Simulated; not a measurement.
**Eu(NCS)2 in a box, plane waves**

DFT PBE+U, spin-orbit coupling, plane waves, PAW, molecule in a box. The geometry was relaxed with Gaussian bases (BP86; Eu lcecp-0-SVP with ECP53, N def2-SVP, C def2-SVP, S def2-SVP).

```yaml
crystal:
  lattice:
    - [9.0, 0.0, 0.0]
    - [0.0, 9.0, 0.0]
    - [0.0, 0.0, 19.4]
  atoms:
    - { symbol: Eu, position: [0.5, 0.5, 0.50002062], spin: 7.0, spin_axis: [0.0, 0.0, 1.0] }
    - { symbol: "N", position: [0.5, 0.5, 0.62273299] }
    - { symbol: C, position: [0.5, 0.5, 0.68540825] }
    - { symbol: S, position: [0.5, 0.5, 0.76808299] }
    - { symbol: "N", position: [0.5, 0.5, 0.37730876] }
    - { symbol: C, position: [0.5, 0.5, 0.31463299] }
    - { symbol: S, position: [0.5, 0.5, 0.23195876] }
basis:
  ecutwfc: 420
  ecutrho_ratio: 4
kpoints:
  mp_grid: { grid: [1, 1, 1] }
hamiltonian:
  xc: pbe
  hubbard: { sites: [{ species: Eu, l: f, u_eff: 5.0 }] }
scf:
  occupations: { method: gaussian, width: 0.01 }
output:
  forces: true
  eigenvalues: true
  populations: true
  hubbard: { sites: [{ species: Eu, l: f }] }
magnetization:
  noncollinear: true
  spin_orbit: true
```

Command:
```sh
dft run input.yaml --threads 2 --pin off --max-ram 5120MiB --backend cpu --events-out ev --progress --plain --runs-dir out
```
It took 2.3 min on 2 threads of Arm Neoverse V2, with other jobs on the host, peak memory 2.9 GiB.

(1) How does the SCF go?

(2) Which levels lie next to the highest filled one (eV, counted from it)?

(3) How is the f shell of Eu1 filled?

(4) What forces are left at this geometry, relaxed with Gaussian bases (eV/Å)?

The open shells may stand above their lowest state.

The forces come from the other functional as well as from the basis.

A frequency check found unstable modes (2, the lowest at -19 cm⁻¹), so the relaxed geometry is a saddle point, or these are noise. An lcecp potential fixes the number of 4f electrons, so in runs with it no electron can move into or out of that shell.

Answers

(1) 
```
SCF iter   1: F=—  HF=-11854.707059 eV  |F-HF|=—  |Δ(HF+E_count)|=         —  Δρ=9.08e-2
preconditioner: auto → Resta (q_TF=auto, 1.520 Å⁻¹)  ε∞=1.4  [insulator: Δε(μ)=4.118 eV  Ē_g=7.967 eV  σ=0.010 eV  W_gap=1.00  n_s
spin=Noncollinear: Resta preconditioning applied to the charge; magnetization (m_x, m_y, m_z) channels mix plain (no charge-respon
SCF iter   2: F=—  HF=-11842.457661 eV  |F-HF|=—  |Δ(HF+E_count)|=    1.22e1  Δρ=1.50e-2
SCF iter   3: F=—  HF=-11844.080975 eV  |F-HF|=—  |Δ(HF+E_count)|=    1.62e0  Δρ=8.78e-3
...
SCF iter  14: F=—  HF=-11849.431590 eV  |F-HF|=—  |Δ(HF+E_count)|=   4.69e-6  Δρ=6.37e-6
SCF iter  15: F=—  HF=-11849.431590 eV  |F-HF|=—  |Δ(HF+E_count)|=   1.97e-7  Δρ=2.10e-6
SCF iter  16: F=—  HF=-11849.431591 eV  |F-HF|=—  |Δ(HF+E_count)|=   3.41e-7  Δρ=3.29e-6
SCF iter  17: F=—  HF=-11849.431591 eV  |F-HF|=—  |Δ(HF+E_count)|=   1.50e-8  Δρ=2.53e-6
SCF iter  18: F=-11849.431591 eV  HF=-11849.431591 eV  |F-HF|=1.95e-8  |Δ(HF+E_count)|=   3.26e-8  Δρ=7.36e-7
```

(2) Filled: -1.49, -1.27, -0.23, -0.21, -0.19, -0.17, -0.12, -0.07, -0.06, 0.00. Empty: 1.56, 2.02, 2.67, 2.86, 3.22, 3.27, 3.48, 3.62.

(3) Natural occupations, full = 1; spinor: 0.00, 0.00, 0.00, 0.00, 0.00, 0.00, 0.01, 1.00, 1.00, 1.00, 1.00, 1.00, 1.00, 1.00; in all 7.01 e. Spin moment (0.00, 0.00, 6.94) μB, orbital moment (0.00, 0.00, 0.02) μB.

(4) 
```
Eu   0.00  0.00  0.00
N    0.00  0.00  0.34
C    0.00  0.00 -0.31
S    0.00  0.00 -0.51
N    0.00  0.00 -0.34
C    0.00  0.00  0.31
S    0.00  0.00  0.51
```
